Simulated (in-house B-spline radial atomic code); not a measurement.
**RPA and G0W0 on SCAN: U VII (U6+)**

Configuration [Xe] 4f14 5d10 6s2 6p6, mean-field start SCAN. Computed with a B-spline radial code for spherical atoms: all electrons, scalar-relativistic (spin-free one-electron X2C), finite nucleus, each spin shell either full or empty, empty states to l = 9 with an (l + 1/2)⁻⁴ tail; G0W0 by contour deformation at full frequency.

Without the two-electron picture change, the correlation of inner shells comes somewhat too large for so heavy an element.

Spin-orbit coupling, left out, splits p levels strongly here.

Command:
```bash
python run_gw.py task.json out
```
Settings (radii: box in bohr, nucleus in fm):
```
Z                        92
electrons                86
configuration            [Xe] 4f14 5d10 6s2 6p6
hamiltonian              x2c
method                   scan,scan
lmax                     9
rms_radius               5.8571
spin_polarised           False
box_radius               9.29
intervals                66
```

Cost of the run: 6.6 s on 1 thread of Arm Neoverse N1, with other jobs on the host.

Energies (hartree):

```tsv
term	value
mean-field total	-27982.31671
Hartree-Fock functional on these orbitals	-27973.90766
direct second order	-8.8732
second-order exchange	2.1819
SOSEX correction	2.0699
```

Problem. What is the RPA correlation energy, and what remains with SOSEX?

Solution. RPA gives -7.8969 hartree (-2.5 eV per electron); RPA + SOSEX gives -5.827, and the second-order doubles -6.6913 hartree (no singles). SOSEX takes back 26 % of the RPA value.

Quasi-particle levels (eV):

```tsv
level	occupied	mean field	Σx - vxc	Σc	QP weight	G0W0
6p	yes	-86.84	-5.45	?	?	?
5f	no	-70.93	12.11	-4.68	0.929	-63.50
```

G0W0 = mean field + (Σx - vxc) + Σc, with Σc (partial-wave tail included) taken at the quasi-particle energy. Only the outer levels were computed. Levels of low weight are left out.

Problem. Where does G0W0 put 6p?

Solution. At -93.24 eV, with Σc = -0.94 eV and a quasi-particle weight of 0.927. The tabulated removal energy is 89 ± 2 eV (NIST, tabulated theory); the calculation leaves out spin-orbit coupling, Breit and QED terms, and what these don't explain is the method's own error.
